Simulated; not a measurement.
Isolated molecules relaxed with PBE0-D4/def2-TZVP; ΔE leaves out vibrations. CBS: MP2 limit from def2 TZ/QZ plus the TZ coupled-cluster correction, frozen cores. Functionals use def2-TZVPP. B3LYP here is the variant with VWN-RPA as its local correlation; programs differ in this. For Ge outer-core shells are correlated without core-valence functions, which leaves a few kJ/mol of doubt a bond. Scalar relativity is left out up to krypton. One conformer a species, not always the lowest.

`C=C[SiH]1CN1` + `[NH2][GeH2][F]` → `C=C[NH][GeH2][F]` + `C1N[SiH2]1`  (substitution at a C–Si bond)

| level | ΔE (kJ/mol) |
| --- | --- |
| PBE-D4 | 35.8 |
| B3LYP-D4 | 38.7 |
| B2PLYP | 40.2 |
| PBE | 34.4 |
| HF/def2-TZVPP | 40.6 |
| MP2/def2-TZVPP | 45.0 |
| SCS-MP2/def2-TZVPP | 43.5 |
| CCSD(T)/def2-TZVPP | 44.2 |

Question: What does CCSD(T)/CBS give? (Estimate.)

Answer: the program gave: +46.4 kJ/mol. The listed levels differ from it by -10.6, -7.7, -6.2, -12.0, -5.8, -1.4, -2.9, -2.2 kJ/mol.

Largest T1 diagnostic among the species: 0.012.

In def2-TZVPP, CCSD(T) changes the Hartree–Fock value by +3.6 kJ/mol (the triples alone add +0.1 kJ/mol) and MP2 changes it by +4.4 kJ/mol.

CCSD(T)/CBS has its own doubt, a few kJ/mol and more with outer-core shells, so smaller differences from it don't rank the levels.

Wall-clock times of runs on species here (7 to 12 atoms): PBE-D4/def2-TZVPP single point (4 runs), 1.8 to 2.8 s each on 2 to 4 threads; PBE0-D4/def2-TZVP vibrational analysis (2 runs), 51 to 72 s each on 2 threads. They ran on various AMD EPYC, Arm Neoverse and Intel Xeon processors. The hosts were shared with other jobs. The program was a development build.
